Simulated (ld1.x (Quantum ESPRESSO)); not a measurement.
## Plane-wave convergence, RRKJ potential for Ga (Z = 31)

ld1.x (Quantum ESPRESSO) 7.5 input, shortened:

```
&input
   title='Ga', zed=31., rel=1, dft='PBE', iswitch=3,
   config='[Ar] 3d10 4s2 4p0.75'
 /
 &inputp
   pseudotype=2, tm=.false., rho0=0.01, lloc=2,
   nlcc=.false.
 /
3
3S  1  0   2.00   0.00  0.80  0.80  0.0
3P  2  1   6.00   0.00  1.05  1.05  0.0
3D  3  2  10.00   0.00  1.20  1.20  0.0
 &test
   configts(1)='3s2 3p6 3d10 4s2 4p0.75'
 /
```

Occupied shells without a wave of their own: 4p, 4s. They enter only through the test configuration that unscreens the potential.

The pseudo-atom Hamiltonian at the reference potential is diagonalised in spherical Bessel functions j_l(qr) that vanish at 20 bohr, with q² up to the cutoff. All-electron valence levels (Ry): 3s -11.0217, 4s -0.7809, 3p -7.4007, 4p -0.2970, 3d -1.5424.

Problem. How do the lowest levels (Ry) of each channel move with the cutoff, and are there ghosts?

Solution.

| cutoff (Ry) | s #1 | s #2 | s #3 | p #1 | p #2 | d #1 | f #1 | f #2 | Σ f·Δε (mRy) |
| --- | --- | --- | --- | --- | --- | --- | --- | --- | --- |
| 8 | -7.8538 | -0.4969 | -0.0553 | -1.5711 | -0.0895 | -0.0006 | 0.0676 | 0.1835 | 57347.9 |
| 15 | -9.4787 | -0.6425 | -0.0711 | -3.1752 | -0.1476 | -0.0017 | 0.0675 | 0.1835 | 44127.5 |
| 25 | -9.9633 | -0.7058 | -0.0776 | -5.0384 | -0.2073 | -0.0031 | 0.0675 | 0.1835 | 31794.2 |
| 35 | -9.9810 | -0.7142 | -0.0786 | -6.2898 | -0.2434 | -0.0054 | 0.0675 | 0.1835 | 24182.9 |
| 50 | -10.0966 | -0.7147 | -0.0786 | -7.0593 | -0.2644 | -0.0349 | 0.0675 | 0.1835 | 19023.3 |
| 70 | -10.3911 | -0.7160 | -0.0787 | -7.3429 | -0.2738 | -0.5320 | 0.0675 | 0.1835 | 11752.3 |
| 100 | -10.7745 | -0.7215 | -0.0791 | -7.3994 | -0.2780 | -1.2651 | 0.0675 | 0.1835 | 3301.2 |
| 140 | -10.9875 | -0.7303 | -0.0799 | -7.4008 | -0.2788 | -1.5231 | 0.0675 | 0.1835 | 269.0 |
| 180 | -11.0196 | -0.7333 | -0.0802 | -7.4008 | -0.2788 | -1.5416 | 0.0675 | 0.1835 | 13.5 |
| 260 | -11.0215 | -0.7336 | -0.0802 | -7.4008 | -0.2788 | -1.5421 | 0.0675 | 0.1835 | 4.0 |
| 400 | -11.0218 | -0.7336 | -0.0802 | -7.4008 | -0.2788 | -1.5425 | 0.0675 | 0.1835 | 0.0 |

Result: no extra level below or beside the all-electron valence levels (s, p, d, f tested); 10 mRy is reached at 200 Ry and 1 mRy at over 300 Ry.

The potential misses its own reference levels by up to 0.6 eV. Its largest configuration-test error is +3482 meV.

Timing: the run behind this took 1.9 s of wall time on one thread (processor not recorded).
